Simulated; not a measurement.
`C[SiH2]Br`. Total charge 0; spin multiplicity 1.

Z-matrix (Å, degrees):
```
C
Si 1 1.858
H 1 1.092 2 110.7
H 1 1.094 2 109.9 3 119.8
H 1 1.092 2 110.7 3 -120.4
Br 2 2.229 1 109.7 3 60.1
H 2 1.483 1 111.7 3 178.6
H 2 1.483 1 111.7 3 -58.3
```

What are the harmonic wavenumbers in cm⁻¹ at PBE0-D4/def2-TZVP (finite differences of forces, unscaled)? (Estimate.)

The program gave: 166, 176, 414, 485, 654, 692, 748, 884, 897, 954, 1277, 1441, 1448, 2236, 2243, 3052, 3137, 3151.

Is this a minimum?

Yes, all 18 modes are real.

Give the ideal-gas thermochemistry at 298.15 K and 1 bar (rigid rotor, harmonic oscillator; point group Cs, symmetry number 1).

Zero-point energy 143.9 kJ/mol; H(298) − E = 159.8 kJ/mol; entropy 309.7 J/(mol·K), of which translation 169.1, rotation 107.7, vibration 32.9; G(298) − E = 67.4 kJ/mol.

And at 400, 500, 600, 800 and 1000 K?


```json
{"T (K)": "400", "H − E (kJ/mol)": "168.5", "S (J/mol/K)": "335.0", "G − E (kJ/mol)": "34.6"}
{"T (K)": "500", "H − E (kJ/mol)": "178.5", "S (J/mol/K)": "357.2", "G − E (kJ/mol)": "-0.1"}
{"T (K)": "600", "H − E (kJ/mol)": "189.6", "S (J/mol/K)": "377.3", "G − E (kJ/mol)": "-36.8"}
{"T (K)": "800", "H − E (kJ/mol)": "214.2", "S (J/mol/K)": "412.7", "G − E (kJ/mol)": "-115.9"}
{"T (K)": "1000", "H − E (kJ/mol)": "241.5", "S (J/mol/K)": "443.1", "G − E (kJ/mol)": "-201.6"}
```

Wall-clock times of runs on this molecule (8 atoms): PBE0-D4/def2-TZVP relaxation, 7.5 s; PBE0-D4/def2-TZVP vibrational analysis, 42 s. They ran on 2 threads (processor not recorded). The program was a development build.
